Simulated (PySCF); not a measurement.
Isomers of C5H6ClNSi.

All values: PBE0/pcSseg-1 (PySCF) at GFN2-xTB geometries, gas phase, one conformer each.

Problem. Rank by the highest Hirshfeld charge on any atom, lowest value first.
A. `[H]/[N:8]=[CH:7]\[C:5]([Si@@H:3]([C:2]#[CH:1])[Cl:4])=[CH2:6]` with C2–Si3–C5–C6 5°, Si3–C5–C7–N8 -142°
B. `[SiH3]C1=NC=C(Cl)C=C1`
C. `N#C[C@@]1([SiH3])C=C(Cl)C1`
D. `[N:1]#[C:2][CH2:3][C:4]1=[CH:5][SiH2:6][C@@H:7]1[Cl:8]` with C2–C3–C4–C5 -109°

Solution. B (+0.310 e), C (+0.332 e), D (+0.357 e), A (+0.381 e).

Problem. Rank by HOMO–LUMO gap, highest first.
A. `[N:1]#[C:2][CH2:3][C:4]1=[CH:5][SiH2:6][C@@H:7]1[Cl:8]` with C2–C3–C4–C5 -109°
B. `[H]/[N:8]=[CH:7]\[C:5]([Si@@H:3]([C:2]#[CH:1])[Cl:4])=[CH2:6]` with C2–Si3–C5–C6 5°, Si3–C5–C7–N8 -142°
C. `[SiH3]c1ccc(Cl)cn1`

Solution. A (6.94 eV), C (6.20 eV), B (5.90 eV).

All values together:

| SMILES | μ (D) | HOMO (eV) | LUMO (eV) | lowest IAO charge (e) | highest IAO charge (e) | lowest Hirshfeld charge (e) | highest Hirshfeld charge (e) |
| --- | --- | --- | --- | --- | --- | --- | --- |
| [H]/N=C\C(=C)[Si@H](Cl)C#C | 3.53 | -7.53 | -1.64 | -0.417 (N) | +0.951 (Si) | -0.226 (N) | +0.381 (Si) |
| [SiH3]c1ccc(Cl)cn1 | 1.76 | -7.55 | -1.35 | -0.265 (N) | +0.616 (Si) | -0.147 (N) | +0.310 (Si) |
| N#CCC1=C[SiH2][C@@H]1Cl | 3.80 | -8.03 | -1.09 | -0.414 (C) | +0.771 (Si) | -0.226 (N) | +0.357 (Si) |
| N#C[C@@]1([SiH3])C=C(Cl)C1 | 3.46 | -7.70 | -0.67 | -0.254 (N/C) | +0.623 (Si) | -0.231 (N) | +0.332 (Si) |

Conformers: `[H]/[N:8]=[CH:7]\[C:5]([Si@@H:3]([C:2]#[CH:1])[Cl:4])=[CH2:6]` with C2–Si3–C5–C6 5°, Si3–C5–C7–N8 -142°; `[N:1]#[C:2][CH2:3][C:4]1=[CH:5][SiH2:6][C@@H:7]1[Cl:8]` with C2–C3–C4–C5 -109°.

Run times: 4 timed runs behind this (PBE0/pcSseg-1 NMR shielding; inputs of 14 atoms) took 31 to 62 s of wall time each, on one thread of various Arm Neoverse and Intel Xeon processors. The hosts were shared with other jobs, which can slow a run.
